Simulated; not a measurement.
Reaction (redistribution): `NB(F)[SiH3]` + `BC[SiH](O)F` → `BCB(N)[SiH3]` + `O[SiH](F)F`

Computed with an electronic-structure code on PBE0-D4/def2-TZVP structures; ΔE is electronic, products minus reactants. CBS: MP2 limit from def2 TZ/QZ plus the TZ coupled-cluster correction, frozen cores. One conformer a species, not always the lowest.

```
       species  CCSD(T)/CBS(def2) energy (Eh)
 `NB(F)[SiH3]`                     -471.46894
 `BC[SiH](O)F`                     -530.62157
`BCB(N)[SiH3]`                     -436.86385
  `O[SiH](F)F`                     -565.23707
```

Problem. Work out ΔE.

Solution. ΔE = (-436.86385) + (-565.23707) − (-471.46894) − (-530.62157) = -0.01041 Eh = -0.28 eV.

Largest T1 diagnostic among the species: 0.013.

In def2-TZVPP, CCSD(T) changes the Hartree–Fock value by −0.10 eV (the triples alone add −0.01 eV) and MP2 changes it by −0.14 eV. The D4 term adds −0.03 eV with B3LYP and −0.02 eV with PBE0; it sums over pairs of atoms, weighted by their polarisabilities, and B3LYP, whose exchange is more repulsive, gets the larger term.

B3LYP here is the variant with VWN-RPA as its local correlation; programs differ in this.

Wall-clock times of runs on species here (6 to 14 atoms): PBE0-D4/def2-TZVPP single point (4 runs), 2.1 to 2.7 s each; PBE0-D4/def2-TZVP vibrational analysis (4 runs), 49 s to 2.3 min each. They ran on 2 to 4 threads of various Arm Neoverse and Intel Xeon processors (where recorded). Some hosts were shared, and the program was a development build.
